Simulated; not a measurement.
Species: HOS, SMILES `O[S+]` (charge 1, multiplicity 3).

Problem. Give a relaxed geometry from the program with B3LYP-D3(BJ)/def2-TZVP.

Solution. The relaxation ends at this bent minimum (the atoms follow the SMILES, hydrogen last).
Cartesian coordinates (Å) in one orientation:
```xyz
3

O     -0.240     0.363     0.000
S      1.230    -0.087     0.000
H     -0.991    -0.276     0.000
```
